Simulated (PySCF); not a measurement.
From one molecule to another.

First species: C3H11ClSi2.
InChI=1S/C3H11ClSi2/c1-3(2)5-6-4/h3H,5-6H2,1-2H3

Second species: Dibromodichloromethane, CBr2Cl2.
Atom-mapped SMILES: `[Cl:1][C:2]([Cl:3])([Br:4])[Br:5]`

Cartesian coordinates in Å at the PBE0-D3(BJ)/def2-SVP level; atoms count from 1:
```xyz
5
CBr2Cl2 angstrom
Cl     0.0554   -0.9127   -1.5498
C     -0.0068   -0.0498   -0.0147
Cl    -0.6936   -1.0916    1.2314
Br    -1.1096    1.5385   -0.2086
Br     1.7889    0.4815    0.5026
```

Levels: B3LYP/def2-SVPD for dipole moment, HOMO energy, LUMO energy, HOMO–LUMO gap, static isotropic polarisability and electronic spatial extent ⟨r²⟩ about the centre of nuclear charge; TDDFT B3LYP/def2-SVPD for lowest singlet excitation; TDA B3LYP/def2-SVPD for lowest triplet excitation (Tamm–Dancoff); ΔSCF B3LYP/def2-SVPD for vertical ionisation energy; PBE0-D3(BJ)/def2-SVP for rotational constant A and rotational constant C. Geometries: PBE0-D3(BJ)/def2-SVP. Each structure is a single optimised conformer of the isolated species, non-relativistic unless stated; the electronic structure was computed with PySCF and density fitting.

Dipoles, sizes and rotational constants follow the conformer. The torsions of the flexible species, by atom-mapped SMILES:
- `[CH3:1][CH:2]([CH3:3])[SiH2:4][SiH2:5][Cl:6]`: C1–C2–Si4–Si5 -59°, C2–Si4–Si5–Cl6 179°

Values for the first species:

* Dipole moment: 2.66 D
* HOMO energy: -7.62 eV
* LUMO energy: -0.81 eV
* HOMO–LUMO gap: 6.81 eV
* Lowest singlet excitation: 5.86 eV
* Lowest triplet excitation (Tamm–Dancoff): 5.33 eV
* Static isotropic polarisability: 110.6 au
* Vertical ionisation energy: 9.50 eV
* Electronic spatial extent ⟨r²⟩ about the centre of nuclear charge: 1765 bohr²
* Rotational constant A: 4.593 GHz
* Rotational constant C: 0.640 GHz

(1) Estimate the same properties for the second species, and the change in each.

Results:

(1) 
| property | first | second | second less first |
| --- | --- | --- | --- |
| dipole moment | 2.66 D | 0.14 D | -2.52 D |
| HOMO energy | -7.62 eV | -8.17 eV | -0.55 eV |
| LUMO energy | -0.81 eV | -2.52 eV | -1.71 eV |
| HOMO–LUMO gap | 6.81 eV | 5.65 eV | -1.16 eV |
| lowest singlet excitation | 5.86 eV | 4.54 eV | -1.32 eV |
| lowest triplet excitation (Tamm–Dancoff) | 5.33 eV | 4.05 eV | -1.28 eV |
| static isotropic polarisability | 110.6 au | 85.0 au | -25.6 au |
| vertical ionisation energy | 9.50 eV | 10.39 eV | +0.89 eV |
| electronic spatial extent ⟨r²⟩ about the centre of nuclear charge | 1765 bohr² | 1405 bohr² | -360 bohr² |
| rotational constant A | 4.593 GHz | 1.366 GHz | -3.227 GHz |
| rotational constant C | 0.640 GHz | 0.815 GHz | +0.175 GHz |

On the first: The polarisability is 16.39 Å³ as a volume (1 au = 0.148185 Å³), or 1.49 au for each of the 74 electrons. S1 lies 0.95 eV below the HOMO–LUMO gap; its leading configuration is HOMO→LUMO, weight 0.97.

On the second: The dipole equals about 0.5 × 10⁻³⁰ C·m (1 D = 3.33564 × 10⁻³⁰ C·m). The polarisability is 12.59 Å³ as a volume (1 au = 0.148185 Å³), or 0.77 au for each of the 110 electrons. Relativistic effects, spin–orbit coupling among them, are left out although an element past zinc is present.

Wall-clock times with 5 to 17 atoms in the input: PBE0-D3(BJ)/def2-SVP geometry optimisation (2 runs), 41 to 42 s each; TDDFT B3LYP/def2-SVPD (2 runs), 1.8 to 3.4 min each. They ran on one thread of Arm Neoverse N1 (where recorded). This isn't a like-for-like benchmark. Some hosts were shared, so the times are rough.
